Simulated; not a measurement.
Consider the isomerisation: `NC#C[O][GeH3]` → `C=[N][GeH]1[CH2][O]1`.

Isolated molecules relaxed with PBE0-D4/def2-TZVP; ΔE leaves out vibrations. CBS: MP2 limit from def2 TZ/QZ plus the TZ coupled-cluster correction, frozen cores. Functionals use def2-TZVPP. For Ge outer-core shells are correlated without core-valence functions, which leaves a few kJ/mol of doubt a bond. Scalar relativity is left out up to krypton. Each species was taken in one conformer, which may not be the lowest.

`NC#C[O][GeH3]`:

Cartesian coordinates in Å:
```
N -0.203 0.057 -2.755
C -0.387 -0.166 -1.431
C -0.622 -0.411 -0.278
O -0.890 -0.685 0.965
Ge 0.248 0.014 2.197
H 0.641 -0.346 -3.134
H -0.305 1.021 -3.036
H 1.643 -0.546 1.896
H 0.198 1.539 2.046
H -0.323 -0.477 3.530
```

`C=[N][GeH]1[CH2][O]1`:

Z-matrix (Å, degrees):
```
Ge
N 1 1.844
O 1 1.832 2 113.6
C 1 1.896 2 121.7 3 50.6
H 1 1.522 2 112.6 3 -132.5
C 2 1.262 1 118.4 3 -2.2
H 4 1.090 1 120.8 2 161.8
H 4 1.091 1 118.5 2 13.3
H 6 1.096 2 118.9 1 -179.0
H 6 1.098 2 124.8 1 1.3
```

```csv
level,ΔE (eV)
PBE-D4,-0.66
CCSD/def2-TZVPP,-0.60
```

Question: What does CCSD(T)/CBS give? (An estimate is asked.)

Answer: Computed: -0.71 eV. The listed levels differ from it by 0.05, 0.11 eV.

Largest T1 diagnostic among the species: 0.015.

The D4 term adds −0.05 eV with B3LYP and −0.02 eV with PBE0; it sums over pairs of atoms, weighted by their polarisabilities, and B3LYP, whose exchange is more repulsive, gets the larger term. From PBE to PBE0 (25 % exact exchange), in def2-TZVPP and without D4, ΔE moves by +0.09 eV.

B3LYP here is the variant with VWN-RPA as its local correlation; programs differ in this.

CCSD(T)/CBS has its own doubt, a few kJ/mol and more with outer-core shells, so smaller differences from it don't rank the levels.

Wall-clock times of runs on species here (10 atoms): PBE-D4/def2-TZVPP single point (2 runs), 1.6 to 2.1 s each; PBE0-D4/def2-TZVPP single point (2 runs), 2 to 2.4 s each; PBE0-D4/def2-TZVP relaxation (2 runs), 20 to 28 s each; CCSD(T)/def2-TZVPP single point (2 runs), 1.8 to 2.8 min each. They ran on 4 threads of Arm Neoverse V2 or Intel Xeon Platinum 8488C. The hosts were shared with other jobs. The program was a development build.
